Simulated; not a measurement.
trans-V(py)2Br4 (C10H10Br4N2V). Charge 0, multiplicity 2. Geometry PBE-D4/def2-SVP; atoms count from 1.

```xyz
27

Br    0.6188   -0.7358    2.2424
Br   -0.6201    0.7370   -2.2422
Br    1.4455   -1.7212   -0.9459
Br   -1.4052    1.7550    0.9447
C     2.8924    0.9942    0.4397
C     3.9951    1.8540    0.4499
C     3.8434    3.1642   -0.0230
C     2.5835    3.5625   -0.4893
C     1.5278    2.6458   -0.4666
C    -1.9272   -2.1803   -1.0557
C    -2.9961   -3.0817   -1.0878
C    -3.8464   -3.1672    0.0236
C    -3.5907   -2.3423    1.1280
C    -2.5012   -1.4665    1.0820
N     1.6759    1.3803   -0.0104
N    -1.6834   -1.3862    0.0097
V     0.0050    0.0044   -0.0004
H     2.9681   -0.0409    0.8009
H     4.9591    1.4851    0.8281
H     4.6931    3.8635   -0.0280
H     2.4042    4.5773   -0.8720
H     0.5240    2.9170   -0.8223
H    -1.2338   -2.0790   -1.9026
H    -3.1496   -3.7046   -1.9809
H    -4.6962   -3.8667    0.0289
H    -4.2243   -2.3677    2.0264
H    -2.2618   -0.8002    1.9228
```

Single mean-field runs in def2-TZVP are fitted with def2-universal-jkfit. No other spin state of charge 0 was run.

(1) Estimate the Mulliken populations from the PBE0/def2-TZVP orbitals of the program.

(2) Where does the spin sit?

(3) And the Mayer bond orders between bonded heavy atoms (over 0.3)?

## Answers

(1) 
```csv
atom,charge (e),spin (α − β),d electrons
Br1,-0.28,-0.05,–
Br2,-0.28,-0.05,–
Br3,-0.28,-0.05,–
Br4,-0.28,-0.05,–
C5,0.02,0.01,–
C6,-0.13,-0.01,–
C7,-0.10,0.01,–
C8,-0.13,-0.01,–
C9,0.02,0.01,–
C10,0.02,0.00,–
C11,-0.12,0.00,–
C12,-0.10,0.00,–
C13,-0.12,0.00,–
C14,0.03,0.00,–
N15,-0.05,-0.04,–
N16,-0.07,-0.04,–
V17,0.22,1.25,3.32
H18,0.19,0.00,–
H19,0.15,0.00,–
H20,0.14,0.00,–
H21,0.15,0.00,–
H22,0.19,0.00,–
H23,0.18,0.00,–
H24,0.15,0.00,–
H25,0.14,0.00,–
H26,0.15,0.00,–
H27,0.18,0.00,–
```
Mulliken values and Mayer orders depend strongly on the basis.

(2) Summed by element: Br -0.20, C 0.03, N -0.08, V 1.25, H 0.00, of 1 unpaired in all. Largest on single atoms: V17 1.25, Br3 -0.05, Br4 -0.05.

(3) Br1–V17 1.08 (2.44 Å); Br2–V17 1.08 (2.44 Å); Br3–V17 1.08 (2.44 Å); Br4–V17 1.08 (2.44 Å); N15–V17 0.53 (2.16 Å); N16–V17 0.52 (2.19 Å); C5–C6 1.46 (1.40 Å); C5–N15 1.34 (1.35 Å); C6–C7 1.44 (1.40 Å); C7–C8 1.44 (1.40 Å); C8–C9 1.46 (1.40 Å); C9–N15 1.34 (1.35 Å); C10–C11 1.46 (1.40 Å); C10–N16 1.34 (1.35 Å); C11–C12 1.44 (1.40 Å); C12–C13 1.44 (1.40 Å); C13–C14 1.46 (1.40 Å); C14–N16 1.34 (1.35 Å).
